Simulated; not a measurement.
An input meant for LaF₃ (charge 0, singlet).

```yaml
crystal:
  periodic: [false, false, false]
  atoms:
    - {symbol: La, position_ang: [-0.002134, 0.001897, 0.368705]}
    - {symbol: F, position_ang: [2.086705, -0.025621, -0.110658]}
    - {symbol: F, position_ang: [-1.020612, 1.818409, -0.138145]}
    - {symbol: F, position_ang: [-1.063969, -1.794675, -0.119901]}
basis:
  gaussian: {orbitals: def2-SVPD, fitting: {mean_field: def2-universal-jkfit}, final_grid: {core_spheres: 8, valence_spheres: 7, degree: 23}}
magnetization: {spin_polarized: true, initial_magnetization: 4}
hamiltonian: {xc: {name: BLYP}}
```

```sh
$ dft run in.yaml --threads 4 --pin off --events-out ev --progress --plain --max-ram 3916MiB
```

It prints (some lines left out):

```
Functional definition: BLYP
  name "BLYP"
  cite "Becke, Phys. Rev. A 38, 3098 (1988) doi:10.1103/PhysRevA.38.3098"
  cite "Lee, Yang & Parr, Phys. Rev. B 37, 785 (1988) doi:10.1103/PhysRevB.37.785"
  parameter beta = 0.0042
  parameter a = 0.04918
  parameter b = 0.132
  parameter c = 0.2533
  parameter d = 0.349
  exchange = b88_x(beta = beta)
  correlation = lyp_c(a = a, b = b, c = c, d = d)
458 factors; integrals over basis functions are off by at most 2.0e-1 eV
mean field evaluation 1: about -8994.0458 eV, gradient 2.1e1 eV
mean field evaluation 2: about -8989.3660 eV, gradient 3.5e1 eV
mean field evaluation 4: about -8995.6335 eV, gradient 7.1e0 eV
mean field evaluation 8: about -8995.6336 eV, gradient 7.1e0 eV
mean field evaluation 16: about -8995.8776 eV, gradient 9.4e-5 eV
mean field evaluation 32: about -8995.2517 eV, gradient 5.3e0 eV
mean field evaluation 64: about -8995.8735 eV, gradient 9.9e-2 eV
mean field evaluation 96: about -8995.2984 eV, gradient 3.2e0 eV
mean field evaluation 128: about -8995.3387 eV, gradient 1.1e0 eV
mean field -8995.87759745 eV, -330.5924040813 hartree, gradient 5.4e-6 eV, S^2 6.005472; 8 other end points of the search recorded, 0 dependent functions left out
reference -8995.87792438 eV, -330.5924160958 hartree; 21, 17 occupied and 83, 87 virtual orbitals, 458 factors
Total energy: -8995.87792438 eV, -330.5924160958 hartree
```

In this input the spin is set far too high (4 unpaired electrons typed, 0 in the singlet as meant). The run converged. The result belongs to that input, not to the species as meant.

In the def2 sets La takes a core potential; there is no spin–orbit coupling.

Time and hardware: the calculation behind this (4 atoms in its input) took 18 s of wall time on 4 threads of Arm Neoverse V2. The host was shared, so the time is rough. The program was a development build.
